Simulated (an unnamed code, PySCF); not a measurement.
This PySCF input computes a CCSD(T)/cc-pVDZ energy:

```python
from pyscf import gto, scf, mp, cc as ccmod

mol = gto.M(
    atom='''
    B     0.52031654    0.04190274   -0.10572934
    F     0.61068274   -1.27556677   -0.29443230
    F     1.62455573    0.76129983   -0.24919047
    O    -0.62519190    0.65580127    0.21811235
    C    -1.86169716   -0.03779684    0.39266633
    H    -2.22241848    0.15458989    1.40236818
    H    -2.58033166    0.35559362   -0.32539917
    H    -1.74426047   -1.11092371    0.24338601
    ''',
    basis='cc-pvdz',
    charge=0,
    spin=0,
    verbose=4,
)

mf = scf.RHF(mol)
mf.conv_tol = 1e-10
mf.max_cycle = 100
mf.kernel()
mp2 = mp.MP2(mf, frozen=5).run()
cc = ccmod.CCSD(mf, frozen=5)
cc.max_cycle = 100
cc.kernel()
et = cc.ccsd_t()
print(f'E(CCSD(T)) = {cc.e_tot + et:.9f}')
```

Question: Write an input for the same energy in the unnamed code and say what it gives.

Answer: 
Unnamed-code input:
```yaml
crystal:
  periodic: [false, false, false]
  atoms:
    - {symbol: B, position_ang: [0.52031654, 0.04190274, -0.10572934]}
    - {symbol: F, position_ang: [0.61068274, -1.27556677, -0.29443230]}
    - {symbol: F, position_ang: [1.62455573, 0.76129983, -0.24919047]}
    - {symbol: O, position_ang: [-0.62519190, 0.65580127, 0.21811235]}
    - {symbol: C, position_ang: [-1.86169716, -0.03779684, 0.39266633]}
    - {symbol: H, position_ang: [-2.22241848, 0.15458989, 1.40236818]}
    - {symbol: H, position_ang: [-2.58033166, 0.35559362, -0.32539917]}
    - {symbol: H, position_ang: [-1.74426047, -1.11092371, 0.24338601]}
basis:
  gaussian:
    orbitals: cc-pVDZ
magnetization: {spin_polarized: false}
correlation: {method: ccsd_t, electrons: outside_noble_gas}
```
It gives -339.04567 Eh, and PySCF -339.04568 Eh, a difference of 0.01 mEh.
